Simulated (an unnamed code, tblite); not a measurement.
AlMe2(chelate): gap (eV) at several levels, gas phase, relaxed structures; the unnamed code, xTB through tblite. A dash marks a value that wasn't run or was left out as unsound. The structures are stationary points that may keep the symmetry of their start.

```
                  species    state            geometry  GFN2-xTB  PBE-D4/def2-TZVP  r2SCAN-D4/def2-TZVP  B3LYP-D4/6-31G  PBE0-D4/def2-SVP  PBE0-D4/def2-TZVP
 AlMe2(k2-BH4) (C2H10AlB)  singlet  r2SCAN-D4/def2-SVP      5.02              5.58                 6.21            7.31              7.73               7.70
    AlMe2(OAc) (C4H9AlO2)  singlet     PBE-D4/def2-SVP      2.65              4.66                 5.15            6.54              7.04               7.00
AlMe2(sacsac) (C7H13AlS2)  singlet     PBE-D4/def2-SVP      1.15              2.06                 2.31               –              3.76               3.75
  AlMe2(acac) (C7H13AlO2)  singlet     PBE-D4/def2-SVP      1.10              2.73                 3.10            4.41              4.81               4.78
```

Over the 3 species that have every level, the mean is 2.93 at GFN2-xTB, 4.33 at PBE-D4/def2-TZVP, 4.82 at r2SCAN-D4/def2-TZVP, 6.09 at B3LYP-D4/6-31G, 6.52 at PBE0-D4/def2-SVP, 6.49 at PBE0-D4/def2-TZVP. Orbital gaps grow with the share of exact exchange and aren't one observable across functionals.

Hardware: 60 runs behind this (inputs of 14 to 23 atoms), on 1 to 4 threads of AMD EPYC 7R13 or Arm Neoverse V2, plus one NVIDIA H100 GPU for 23 of the runs. The unnamed code was a development build.
